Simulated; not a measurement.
`N[SiH](O)[GaH2]`. Total charge 0; spin multiplicity 1.

```xyz
10

N     1.416   -0.836   -0.119
Si    0.142    0.251   -0.490
O     0.348    1.835   -0.035
Ga   -1.829   -0.410    0.724
H     2.187   -0.995   -0.746
H     1.646   -1.085    0.829
H     0.069    0.191   -1.980
H     1.005    2.354   -0.504
H    -1.725   -0.797    2.251
H    -3.258   -0.508    0.069
```

(1) List the harmonic frequencies (cm⁻¹, unscaled) at PBE0-D4/def2-TZVP. (An estimate is asked.)

(2) Is this a minimum?

(3) Give the ideal-gas thermochemistry at 298.15 K and 1 bar (rigid rotor, harmonic oscillator; point group C1, symmetry number 1).

(4) And at 400, 500, 600, 800 and 1000 K?

## Answers

(1) Computed: 94, 108, 160, 200, 282, 331, 350, 393, 423, 563, 686, 747, 777, 812, 878, 921, 927, 1581, 1931, 1946, 2173, 3604, 3702, 3895.

(2) Yes, all 24 modes are real.

(3) Zero-point energy 164.4 kJ/mol; H(298) − E = 187.9 kJ/mol; entropy 365.3 J/(mol·K), of which translation 169.9, rotation 114.5, vibration 80.9; G(298) − E = 78.9 kJ/mol. Modes under 100 cm⁻¹ are hindered rotations or soft bends, so the harmonic entropy is rough.

(4) 
```tsv
T (K)	H − E (kJ/mol)	S (J/mol/K)	G − E (kJ/mol)
400	201.2	403.6	39.7
500	215.8	436.2	-2.3
600	231.6	465.0	-47.4
800	265.8	514.0	-145.4
1000	302.4	554.9	-252.4
```

Wall times of runs on this molecule (10 atoms): PBE0-D4/def2-TZVP relaxation, 54 s; PBE0-D4/def2-TZVP vibrational analysis, 96 s. They ran on 4 threads of Arm Neoverse V2. The hosts were shared, so the times are rough. The program was a development build.
